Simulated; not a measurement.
Numerical settings for neutral actinium, [Rn] 6d1 7s2. Method: Dirac Kohn-Sham, PBE, spin-unpolarised, spherical densities, point nucleus; open shells are shared between the two j in proportion to 2j + 1; computed with a radial shooting solver on a logarithmic mesh with Libxc functionals. The defaults (mesh step 0.008 in ln r, mesh end at 40 bohr or more with all orbitals vanishing there, Anderson mixing 0.5 over 9 steps, residual threshold near 1e-9 with the energy settled to 1e-9 hartree or 1e-11 of itself, here a cap of 87 iterations) give E = -25786.083 hartree and 6d5/2 at -2.101 eV in 15 iterations. Run on one thread of a shared host, so times are rough (Arm Neoverse N1): 0.28 s of CPU time, 0.28 s wall, 15 iterations on 2728 mesh points. Changes against that run (0 stands for a change within the tolerance of the run):

mesh step in ln r 0.08: iterations 2; converged no; E (mhartree) diverged; CPU (s) 0.08
mesh step in ln r 0.2: iterations 4; converged no; E (mhartree) diverged; CPU (s) 0.01
mesh step in ln r 0.005: iterations 15; converged yes; E (mhartree) 0; e(6d5/2) (meV) 0; CPU (s) 0.44
mesh end (bohr) 2: iterations 13; converged level above zero; E (mhartree) +3.88e+04; e(6d5/2) (meV) +1.56e+05; CPU (s) 0.19
mesh end (bohr) 8: iterations 15; converged yes; E (mhartree) +26.9; e(6d5/2) (meV) +806; CPU (s) 0.27
residual threshold 0.001: iterations 8; converged yes; E (mhartree) 0; e(6d5/2) (meV) +0.68; CPU (s) 0.2
residual threshold 0.1: iterations 8; converged yes; E (mhartree) 0; e(6d5/2) (meV) +0.68; CPU (s) 0.2
mixing 1.5: iterations 15; converged yes; E (mhartree) 0; e(6d5/2) (meV) 0; CPU (s) 0.3
linear mixing, mixing 0.5: iterations 30; converged yes; E (mhartree) 0; e(6d5/2) (meV) 0; CPU (s) 0.45
linear mixing, mixing 0.8: iterations 47; converged yes; E (mhartree) 0; e(6d5/2) (meV) 0; CPU (s) 0.74
mixing history 20: iterations 18; converged yes; E (mhartree) 0; e(6d5/2) (meV) 0; CPU (s) 0.32
iteration cap 3: iterations 3; converged no; E (mhartree) +13.3; e(6d5/2) (meV) -585; CPU (s) 0.08

Settled on a wrong energy, with an occupied level pushed above zero by the early mesh end: mesh end (bohr) 2 (+38.8 hartree). Apart from these: settings that end as converged yet miss the energy by more than 1 mhartree: mesh end (bohr) 8 (+0.0269 hartree). A mesh that ends early acts as a hard wall.
